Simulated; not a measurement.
Calculation: r2SCAN-D4/def2-SVP. No frequencies were computed at this level; a stability line speaks of the orbitals, not of the geometry.

Input:
```yaml
crystal:
  periodic: [false, false, false]
  atoms:
    - { symbol: V, position_ang: [-0.046959, -0.224475, -0.004572] }
    - { symbol: O, position_ang: [1.129322, -0.436227, -1.061667] }
    - { symbol: H, position_ang: [1.833583, -0.569926, -1.694941] }
    - { symbol: O, position_ang: [-1.222871, -0.013167, 1.052694] }
    - { symbol: H, position_ang: [-1.92429, 0.108801, 1.691346] }
basis:
  gaussian: { orbitals: def2-svp }
hamiltonian:
  xc: r2scan
  dispersion: d4
relax:
  max_steps: 150
magnetization:
  spin_polarized: true
  initial_magnetization: 3
```

Output:

```
WARN dft: RAYON_NUM_THREADS=2 ignored (pool sized by the plan → 2); use --threads N
Functional definition: r2SCAN
784 factors; their error is unknown
mean field evaluation 1: about -29795.7434 eV, gradient 5.1e1 eV
mean field evaluation 2: about -29780.3470 eV, gradient 8.2e1 eV
mean field evaluation 4: about -29805.0868 eV, gradient 6.4e0 eV
mean field evaluation 8: about -29805.2608 eV, gradient 4.0e-2 eV
mean field evaluation 16: about -29805.2608 eV, gradient 7.6e-5 eV
mean field -29805.26078773 eV, -1095.3231312178 hartree, gradient 1.9e-5 eV, S^2 3.768718; 2 other end points of the search recorded, 0 dependent functions left out
reference -29805.26082420 eV, -1095.3231325579 hartree; 22, 19 occupied and 47, 50 virtual orbitals, 784 factors
relax step   1: F+E_penalty+E_count = -29805.27584070 eV  Δ(F+E_penalty+E_count) = +0.000e0 eV  max|allowed force component| = 5.905e0 eV/Å  Δτ_max = 0.0000 Å  (52 SCF iters, accepted)
these checks for a lower state are left out or cut short: starts, cluster_reference, orbital_swaps, neighbouring_geometries, increment
784 factors; their error is unknown
mean field evaluation 32: about -29806.3008 eV, gradient 1.1e-5 eV
mean field -29806.30075187 eV, -1095.3613491948 hartree, gradient 1.2e-5 eV, S^2 3.773659; 0 other end points of the search recorded, 0 dependent functions left out
reference -29806.30078476 eV, -1095.3613504037 hartree; 22, 19 occupied and 47, 50 virtual orbitals, 784 factors
relax step   2: F+E_penalty+E_count = -29806.31515145 eV  Δ(F+E_penalty+E_count) = -1.039e0 eV  max|allowed force component| = 2.115e0 eV/Å  Δτ_max = 0.1021 Å  (36 SCF iters, accepted)
these checks for a lower state are left out or cut short: starts, cluster_reference, orbital_swaps, neighbouring_geometries, increment
784 factors; their error is unknown
mean field -29806.37417393 eV, -1095.3640474060 hartree, gradient 9.1e-6 eV, S^2 3.777332; 0 other end points of the search recorded, 0 dependent functions left out
reference -29806.37420578 eV, -1095.3640485762 hartree; 22, 19 occupied and 47, 50 virtual orbitals, 784 factors
relax step   3: F+E_penalty+E_count = -29806.38828212 eV  Δ(F+E_penalty+E_count) = -7.313e-2 eV  max|allowed force component| = 2.047e0 eV/Å  Δτ_max = 0.0613 Å  (56 SCF iters, accepted)
these checks for a lower state are left out or cut short: starts, cluster_reference, orbital_swaps, neighbouring_geometries, increment
784 factors; their error is unknown
mean field -29806.49275545 eV, -1095.3684051963 hartree, gradient 7.6e-6 eV, S^2 3.778273; 0 other end points of the search recorded, 0 dependent functions left out
reference -29806.49278637 eV, -1095.3684063326 hartree; 22, 19 occupied and 47, 50 virtual orbitals, 784 factors
relax step   4: F+E_penalty+E_count = -29806.50675130 eV  Δ(F+E_penalty+E_count) = -1.185e-1 eV  max|allowed force component| = 1.656e-1 eV/Å  Δτ_max = 0.0479 Å  (55 SCF iters, accepted)
these checks for a lower state are left out or cut short: starts, cluster_reference, orbital_swaps, neighbouring_geometries, increment
784 factors; their error is unknown
mean field -29806.49414887 eV, -1095.3684564036 hartree, gradient 1.6e-5 eV, S^2 3.778593; 0 other end points of the search recorded, 0 dependent functions left out
reference -29806.49417962 eV, -1095.3684575336 hartree; 22, 19 occupied and 47, 50 virtual orbitals, 784 factors
relax step   5: F+E_penalty+E_count = -29806.50811819 eV  Δ(F+E_penalty+E_count) = -1.367e-3 eV  max|allowed force component| = 9.712e-3 eV/Å  Δτ_max = 0.0076 Å  (53 SCF iters, accepted)
784 factors; their error is unknown
mean field evaluation 64: about -29806.4941 eV, gradient 1.6e-5 eV
mean field evaluation 96: about -29806.3688 eV, gradient 1.1e0 eV
mean field -29806.49414887 eV, -1095.3684564036 hartree, gradient 1.6e-5 eV, S^2 3.778593; 7 other end points of the search recorded, 0 dependent functions left out
reference -29806.49417962 eV, -1095.3684575336 hartree; 22, 19 occupied and 47, 50 virtual orbitals, 784 factors
Total energy: -29806.50814894 eV, -1095.3689708966 hartree
Atom 0 at    -0.047224    -0.223004    -0.005317 Å, force    -0.000345     0.001762    -0.000771 eV/Å
Atom 1 at     1.254275    -0.459660    -1.174524 Å, force    -0.008392    -0.001006     0.006355 eV/Å
Atom 2 at     1.960914    -0.592796    -1.809004 Å, force     0.009321    -0.000293    -0.007478 eV/Å
Atom 3 at    -1.347544     0.008947     1.166142 Å, force     0.009128    -0.002578    -0.004757 eV/Å
Atom 4 at    -2.051636     0.131519     1.805563 Å, force    -0.009712     0.002116     0.006652 eV/Å
Dipole moment:     0.000650    -0.002720     0.001267 e Å
```

Cost: roughly 40 core-seconds.
